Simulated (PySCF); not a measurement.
These 2 structures share the formula Ge2H10SSi2. Method used: PySCF, PBE0-D3(BJ)/def2-SVP geometry optimisation, gas phase. One conformer each; no zero-point energy, no entropy. No frequencies were run at this level. Point groups hold within 0.08 Å.

Problem. Order them by energy at this level, lowest first, and give relative energies in kJ/mol.
A. `[SiH3:1][S:2][GeH2:3][GeH2:4][SiH3:5]` with Si1–S2–Ge3–Ge4 68°, S2–Ge3–Ge4–Si5 30°
B. `[SiH3:1][S:2][SiH2:3][GeH2:4][GeH3:5]` with Si1–S2–Si3–Ge4 -65°, S2–Si3–Ge4–Ge5 -36°

Solution. B (0.0), A (8.2).

Neighbours about 10 kJ/mol apart or less ([SiH3]S[SiH2][GeH2][GeH3] and [SiH3][S][GeH2][GeH2][SiH3]) can change places with a better method, another conformer or zero-point energy.

| SMILES | E (Eh) | E rel (kJ/mol) | dipole (D) | point group | A, B, C (MHz) |
| --- | --- | --- | --- | --- | --- |
| [SiH3]S[SiH2][GeH2][GeH3] | -5135.51840 | 0.0 | 1.12 | C1 | 1251, 613.4, 510.2 |
| [SiH3][S][GeH2][GeH2][SiH3] | -5135.51530 | 8.2 | 1.34 | C1 | 1227, 725.5, 574.4 |

Problem. How do the relative energies change in single points at B3LYP/pcSseg-1 (no added dispersion term) on the same geometries?

Solution. 
```csv
SMILES,PBE0-D3(BJ)/def2-SVP (kJ/mol),B3LYP/pcSseg-1 (kJ/mol),shift
[SiH3]S[SiH2][GeH2][GeH3],0.0,0.0,0.0
[SiH3][S][GeH2][GeH2][SiH3],8.2,3.9,-4.3
```

Each column counts from its own lowest isomer. The order is unchanged; the largest shift is 4.3 kJ/mol.

Problem. As an exercise, what shares would exp(−E/RT) give at 1000 K from these electronic energies alone (no entropy, no degeneracies)?

Solution. RT = 8.314 kJ/mol: [SiH3]S[SiH2][GeH2][GeH3] 72.7 %, [SiH3][S][GeH2][GeH2][SiH3] 27.3 %.

Wall times with 15 atoms in the input: B3LYP/pcSseg-1 NMR shielding (2 runs), 34 to 59 s each; PBE0-D3(BJ)/def2-SVP geometry optimisation (2 runs), 5.3 to 6.7 min each. They ran on one thread of Arm Neoverse N1 (where recorded). This isn't a like-for-like benchmark. Some hosts were shared, so the times are rough.
